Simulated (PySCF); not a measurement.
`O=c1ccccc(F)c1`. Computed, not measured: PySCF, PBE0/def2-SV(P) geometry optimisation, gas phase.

```
atom  x, y, z in Å
O1    -1.5814    2.4034   -0.0205
C2    -0.9728    1.3431   -0.0101
C3    -1.7208    0.0873   -0.2004
C4    -1.3089   -1.2071   -0.2383
C5     0.0110   -1.7537   -0.1015
C6     1.1807   -1.0922    0.1049
C7     1.3671    0.3214    0.2355
F8     2.6471    0.6492    0.4341
C9     0.4788    1.3454    0.1904
H10   -2.7915    0.2822   -0.3303
H11   -2.0963   -1.9531   -0.3980
H12    0.0780   -2.8445   -0.1734
H13    2.1045   -1.6735    0.1860
H14    0.8954    2.3493    0.3216
```

Problem. Where is the centre of mass (commonest isotopes), and what is the radius of gyration?

Solution. Mass 124.032 u; centre at (0.093, 0.286, 0.059) Å; Rg = √(Σ m r²/M) = 2.066 Å. As Ia + Ib + Ic = 2 Σ m r², the three principal moments sum to 1058.4 u·Å².

Problem. What is the longest distance between nuclei?

Solution. O1···H12, F8···H10 and O1···H13, 5.506 Å down to 5.500 Å.

Problem. Work out the bond lengths O1=C2, C4–H11, C5–C6, C5–H12, C6–C7, C6–H13 in pm.

Solution. For O1=C2 the difference vector is (0.6086, -1.0603, 0.0104) Å, of length 1.2226 Å. O1=C2 122.3; C4–H11 109.6; C5–C6 136.0; C5–H12 109.5; C6–C7 143.2; C6–H13 109.4 pm.

Problem. How far apart are these pairs, which share no bond: O1···H11, C3···C7, C4···H14, C5···C7, C6···H12, F8···H13, H13···H14?

Solution. O1···H11 4.403 Å (4 bonds apart); C3···C7 3.127 Å (3 bonds apart); C4···H14 4.221 Å (4 bonds apart); C5···C7 2.502 Å (2 bonds apart); C6···H12 2.089 Å (2 bonds apart); F8···H13 2.398 Å (3 bonds apart); H13···H14 4.203 Å (4 bonds apart).

Problem. What are the angles O1–C2–C3, C3–C4–H11, C4–C5–C6, C7–C6–H13, C5–C6–H13, C6–C7–F8?

Solution. From the scalar product of the two bond vectors; for O1–C2–C3 it is -0.8743 Å² over 1.2226 × 1.4740 Å², cos θ = -0.4852. O1–C2–C3 119.0°; C3–C4–H11 115.8°; C4–C5–C6 128.3°; C7–C6–H13 114.1°; C5–C6–H13 118.6°; C6–C7–F8 112.4°.

Problem. Write the matrix of distances between heavy atoms (Å, lower triangle).

Solution. 
```
O1    0.000
C2    1.223  0.000
C3    2.327  1.474  0.000
C4    3.627  2.582  1.359  0.000
C5    4.452  3.251  2.529  1.435  0.000
C6    4.457  3.253  3.147  2.516  1.360  0.000
C7    3.619  2.565  3.127  3.118  2.502  1.432  0.000
F8    4.600  3.712  4.449  4.421  3.607  2.300  1.336  0.000
C9    2.326  1.465  2.564  3.146  3.148  2.538  1.356  2.290  0.000
```

No PBE0/def2-SV(P) frequencies stand behind this structure, so it isn't proved a minimum.

Timing: the PBE0/def2-SV(P) geometry optimisation behind this (14 atoms in its input) took 63 s on one thread of Arm Neoverse N1, with a peak memory of 0.61 GiB. The host was shared with other jobs, which can slow a run.
